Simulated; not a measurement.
Rn LXIV, configuration [Ar] 3d5. All-electron calculation, Dirac Kohn-Sham, exchange-only PBE, spin-unpolarised, spherical densities, finite nucleus; open shells fill j = l - 1/2 first; Fermi nuclear charge, rms radius 5.6915 fm. Program: a radial shooting solver on a logarithmic mesh with Libxc functionals.

Normalised radial functions P(r) = r R(r) (large component), r in bohr:

```
   r/bohr * 2p1/2, o 2p3/2 (the largest magnitude, 4.09, reaches the edge; | marks zero, & curves that meet)
 0.001717 |o *
 0.002131 |o  *
 0.002645 |o   *
 0.003283 | o   *
 0.004074 |  o    *
 0.005056 |   o     *
 0.006275 |     o      *
 0.007788 |        o       *
 0.009666 |           o        *
    0.012 |                o        *
  0.01489 |                     o          *
  0.01848 |                            o         *
  0.02293 |                                   o         *
  0.02846 |                                          o        *
  0.03533 |                                                o     *
  0.04384 |                                                    o *
  0.05441 |                                                  *o
  0.06753 |                                         *   o
  0.08382 |                              *    o
    0.104 |                  *     o
   0.1291 |         *   o
   0.1602 |   * o
   0.1989 |*o
   0.2468 *o
   0.3063 &
   0.3802 &
   0.4718 &
```

2p1/2: eigenvalue -21676 eV, 0 radial nodes, <r> = 0.0508 bohr, 90 % of the charge inside 0.0852 bohr. 2p3/2: eigenvalue -18897.8 eV, 0 radial nodes, <r> = 0.0600 bohr, 90 % of the charge inside 0.0974 bohr.

Cost: the calculation behind this took 0.06 s of wall time on one thread (processor not recorded).
